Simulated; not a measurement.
A set of 12 reactions (group exchange), with CCSD(T)/CBS values in kJ/mol:

```csv
reaction,ΔE
`CSS[SiH2][SiH3]` + `B1CN1` → `[SiH3]B1CN1` + `CSS[SiH3]`,5.7
`FC(F)=C(F)C(F)(F)F` + `FC(F)F` → `F/C(=C(\F)C(F)(F)F)C(F)(F)F` + H–F,-21.9
`C=[CH][InH][F]` + `C=[CH][SnH3]` → `C=[CH][SnH2][CH]=C` + `[F][InH2]`,6.6
`F[SiH2]N([SiH3])[SiH3]` + `N=C[SeH]` → `N=C([SiH3])[SeH]` + `F[SiH2]N[SiH3]`,56.2
`OB1CC1` + `BCC1CO1` → `BB1CC1` + `OCC1CO1`,182.0
`[GeH3][SiH]1BO1` + CH₃OH → `OC[SiH]1BO1` + GeH₄,33.9
`[SiH3]S[SiH2]Cl` + `[CH3][AlH2]` → `[CH3][AlH][SiH2]S[SiH3]` + HCl,73.8
`[BH2][Al]([CH3])[CH2]C` + `[F][ZnH]` → `C[CH2][Zn][F]` + `[BH2][AlH][CH3]`,10.8
`C[SiH2]C(=N)N` + `FC(S)S` → `CC(F)(S)S` + `N=C(N)[SiH3]`,26.9
`[NH2][GeH2][CH2]Cl` + `CC` → `CCCCl` + `[NH2][GeH3]`,19.2
`CC(=N)C[SeH]` + `[F][GeH]([F])[Cl]` → `[F][Ge]([F])([Cl])[SeH]` + `CC(C)=N`,-101.6
`C=NBCCl` + `CCO` → `OCCCCl` + `BN=C`,35.9
```

Calculated with an electronic-structure code (gas phase, PBE0-D4/def2-TZVP geometries, no zero-point term in ΔE). CCSD(T)/CBS is the MP2 limit (def2-TZVPP, def2-QZVPP) plus CCSD(T) − MP2 in def2-TZVPP, frozen cores. This one scheme is used for every species. Functionals use def2-TZVPP. B3LYP here is the variant with VWN-RPA as its local correlation; programs differ in this. def2 core potentials past Kr. For Ge, In, Se, Sn outer-core shells are correlated without core-valence functions, which leaves a few kJ/mol of doubt a bond. Scalar relativity is left out up to krypton. One conformer a species, not always the lowest. Close contacts that the SMILES don't draw, and that count in the energies: H···Al 1.98 Å in `[CH3][AlH][SiH2]S[SiH3]`.

Question: Give the mean, mean absolute and largest difference (level minus CCSD(T)/CBS, kJ/mol) for: PBE-D4, PBE0-D4, B3LYP-D4, ωB97X-V, ωB97M-V, PBE, MP2/def2-TZVPP, SCS-MP2/def2-TZVPP, CCSD(T)/def2-TZVPP, HF/def2-QZVPP, MP2/def2-QZVPP, SCS-MP2/def2-QZVPP, MP2/CBS(def2), CCSD/CBS(def2). (An estimate is asked.)

Answer: the program gave:
```
             level  mean  mean absolute  largest
            PBE-D4  -2.2            6.7    -20.8
           PBE0-D4  -0.4            5.3    -14.6
          B3LYP-D4   1.3            3.6     15.4
           ωB97X-V   0.6            3.3     13.3
           ωB97M-V   1.3            3.5     10.2
               PBE  -1.6            7.5     21.5
    MP2/def2-TZVPP   1.6            2.9     10.7
SCS-MP2/def2-TZVPP   1.9            4.1     11.5
CCSD(T)/def2-TZVPP   0.3            2.1      5.2
     HF/def2-QZVPP   6.9           10.5     41.2
    MP2/def2-QZVPP   1.4            2.8     10.2
SCS-MP2/def2-QZVPP   1.9            3.7     14.3
     MP2/CBS(def2)   1.3            2.9     10.6
    CCSD/CBS(def2)   1.1            1.5      5.8
```

The largest T1 diagnostic in the set is 0.018, for `[F][ZnH]` (customary mark 0.02).

CCSD(T)/CBS is a level of theory with its own doubt, and the functionals carry their triple-zeta basis error, so these figures describe this set and don't rank the functionals.

Wall-clock times of runs on species here (2 to 15 atoms): PBE-D4/def2-TZVPP single point (48 runs), 0.2 to 7 s each on 2 to 4 threads, plus one NVIDIA H100 GPU for 2 of the runs; B3LYP-D4/def2-TZVPP single point (48 runs), 0.25 to 11 s each on 2 to 4 threads, plus one NVIDIA H100 GPU for 2 of the runs; wB97X-V/def2-TZVPP single point (48 runs), 0.4 to 17 s each on 2 to 4 threads, plus one NVIDIA H100 GPU for 2 of the runs; PBE0-D4/def2-TZVP relaxation (48 runs), 0.65 s to 2.8 min each on 2 to 4 threads, plus one NVIDIA H100 GPU for 3 of the runs; CCSD(T)/def2-TZVPP single point (46 runs), 0.25 s to 16 min each on 2 to 4 threads, plus one NVIDIA H100 GPU for 4 of the runs; PBE0-D4/def2-TZVP vibrational analysis (36 runs), 1.2 s to 4.8 min each on 2 to 4 threads, plus one NVIDIA H100 GPU for 3 of the runs. They ran on various AMD EPYC, Arm Neoverse and Intel Xeon processors (where recorded). Some hosts and some GPUs were shared with other jobs. The program was a development build.
